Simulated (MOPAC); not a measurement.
MOPAC input (PM3):

```
PM3 FORCE THERMO(298,298) PRECISE LET UHF MS=0.5 GEO-OK AUX(PRECISION=9) THREADS=1
ClGe

Ge    0.00000000 1    0.00000000 1   -0.76572019 1
Cl    0.00000000 1    0.00000000 1    1.43816463 1
```

Output:

```
 *******************************************************************************
 **                                                                           **
 **                              MOPAC v23.2.5                                **
 **                                                                           **
 *******************************************************************************
 ** MOPAC's Digital Object Identifier: https://doi.org/10.5281/zenodo.6511958 **
 **                                                                           **
 ** Please cite the open-source release paper for use of this MOPAC version:  **
 ** J. E. Moussa and J. J. P. Stewart (2026)                                  **
 ** MOPAC: An open-source semiempirical molecular orbital program             **
 ** J. Open Source Softw., 11(119), 8025, https://doi.org/10.21105/joss.08025 **
 *******************************************************************************

                              PM3 CALCULATION RESULTS

 *******************************************************************************
 *  PM3        - The PM3 Hamiltonian to be used
 *  GEO-OK     - OVERRIDE INTERATOMIC DISTANCE AND OTHER SAFETY CHECKS
 *  UHF        - UNRESTRICTED HARTREE-FOCK CALCULATION
 *  MS=        - IN MECI, MAGNETIC COMPONENT OF SPIN =  0.5
 *  LET        - OVERRIDE SOME SAFETY CHECKS
 *  PRECISE    - TIGHTER CRITERIA TO BE USED
 *  FORCE      - FORCE CALCULATION SPECIFIED
 *  AUX        - OUTPUT AUXILIARY INFORMATION
 *  THERMO     - THERMODYNAMIC QUANTITIES TO BE CALCULATED
 *******************************************************************************
PM3 FORCE THERMO(298,298) PRECISE LET UHF MS=0.5 GEO-OK AUX(PRECISION=9) THREADS=1
 ClGe

   ATOM   CHEMICAL          X               Y               Z
  NUMBER   SYMBOL      (ANGSTROMS)     (ANGSTROMS)     (ANGSTROMS)

     1      Ge          0.00000000  *   0.00000000  *  -0.76572019  *
     2      Cl          0.00000000  *   0.00000000  *   1.43816463  *

          CARTESIAN COORDINATES

    NO.       ATOM           X           Y           Z

     1        Ge          0.0000      0.0000     -0.7657
     2        Cl          0.0000      0.0000      1.4382

 Cl: (PM3): J. J. P. STEWART, J. COMP. CHEM. 10, 209 (1989).
 Ge: (PM3): J. J. P. STEWART, J. COMP. CHEM. 12, 320-341 (1991).

           Empirical Formula: Ge Cl  =     2 atoms

      MOLECULAR POINT GROUP   :   C*v

          UHF CALCULATION, NO. OF ALPHA ELECTRONS =    6
                           NO. OF BETA  ELECTRONS =    5

          HEAT OF FORMATION =      26.467890 KCALS/MOLE

          CARTESIAN COORDINATE DERIVATIVES

   NUMBER  ATOM         X            Y            Z

     1      Ge      0.006251     0.000000     0.000000
     2      Cl     -0.006251     0.000000     0.000000

 DIPOLE           X         Y         Z       TOTAL
 POINT-CHG.     0.188     0.000    -0.000     0.188
 HYBRID        -2.054     0.000     0.000     2.054
 SUM           -1.866     0.000    -0.000     1.866

          GRADIENT NORM =   0.00884

          MOLECULAR WEIGHT =  108.04

          ROTATIONAL CONSTANTS IN CM(-1)

          A =    0.00000000   B =    0.14570872   C =    0.14570872

           PRINCIPAL MOMENTS OF INERTIA IN UNITS OF 10**(-40)*GRAM-CM**2

          A =        0.0000   B =      192.1145   C =      192.1145

          ORIENTATION OF MOLECULE IN FORCE CALCULATION

    NO.       ATOM         X         Y         Z

     1         Ge      -0.7232    0.0000    0.0000
     2         Cl       1.4807    0.0000   -0.0000

    FIRST DERIVATIVES WILL BE USED IN THE CALCULATION OF SECOND DERIVATIVES

    FOR POINT-GROUP C*v  THERE ARE  84 UNIQUE SYMMETRY FUNCTIONS.

(To convert to Hartree/Bohr^2, multiply by (10^(-21) x N x a0^2)/(4.184 x 627.51) =  0.0642)

           FORCE MATRIX IN MILLIDYNES/ANGSTROM

                 Ge  1      Cl  2
 ------------------------------
    Ge    1   1.152611
    Cl    2   0.923978   0.694866

          HEAT OF FORMATION =      26.467890 KCALS/MOLE

          ZERO POINT ENERGY       0.367 KCAL/MOL

           NORMAL COORDINATE ANALYSIS (Total motion = 1 Angstrom)

   Root No.       1

                 1 Sig

                 256.4

           1   -0.3281
           2   -0.0000
           3    0.0000
           4    0.6719
           5    0.0000
           6   -0.0000

           MASS-WEIGHTED COORDINATE ANALYSIS (NORMAL COORDINATES)

   Root No.       1

                 1 Sig

                 256.4

           1   -0.5728
           2   -0.0000
           3    0.0000
           4    0.8197
           5    0.0000
           6   -0.0000

          DESCRIPTION OF VIBRATIONS

 VIBRATION          1    1Sig        ATOM PAIR     ENERGY CONTRIBUTION    RADIAL
 FREQUENCY           256.37         Ge1 -- Cl2        +100.0% (100.0%)    100.0%
 TRANSITION DIPOLE   1.3785
 TRAVEL (Ang.)       0.1051
 REDUCED MASS       23.8195
 EFFECTIVE MASS     46.1877
 FORCE CONSTANT      0.9224

      SYMMETRY NUMBER FOR POINT-GROUP C*v =  1

          SYSTEM IS A GROUND STATE

 ClGe

          MOLECULE IS LINEAR

          THERE ARE  1 GENUINE VIBRATIONS IN THIS SYSTEM
          THIS THERMODYNAMICS CALCULATION IS LIMITED TO
          MOLECULES WHICH HAVE NO INTERNAL ROTATIONS

                    CALCULATED THERMODYNAMIC PROPERTIES
                                          *
   TEMP. (K)   PARTITION FUNCTION   H.O.F.    ENTHALPY  HEAT CAPACITY ENTROPY
                                   KCAL/MOL   CAL/MOLE    CAL/K/MOL  CAL/K/MOL

 298.00  VIB.     0.1408D+01                   299.4297     1.7518     1.6855
         ROT.     0.1421D+04                   592.1869     1.9872    16.4132
         INT.     0.2002D+04                   891.6166     3.7390    18.0987
         TRA.     0.1086D+28                  1480.4672     4.9680    39.9464
         TOT.                       26.468    2372.0838     8.7070    58.0450

   *: NOTE: HEATS OF FORMATION ARE RELATIVE TO THE
            ELEMENTS IN THEIR STANDARD STATE AT 298K
              (=  Standard Enthalpy of Formation).

            Hvib:  Zero-point energy is not included.
                   frequencies of less than zero cm-1 are not included.
            Hrot = (3/2)RT
            Htra = (3/2)RT + pV = (5/2)RT

            Heat capacity is Cp, not Cv

          For more information, see: HTTP://OpenMOPAC.net/Manual/thermochemistry.html

           FORCE CONSTANT IN CARTESIAN COORDINATES (Millidynes/A)

    ATOM   CHEMICAL       X               Y               Z
   NUMBER   SYMBOL  FORCE CONSTANT  FORCE CONSTANT  FORCE CONSTANT

      1      Ge        0.922419        0.015589        0.015589
      2      Cl        0.922420        0.015589        0.015589

 **********************
 *                    *
 * JOB ENDED NORMALLY *
 *                    *
 **********************

 == MOPAC DONE ==
```
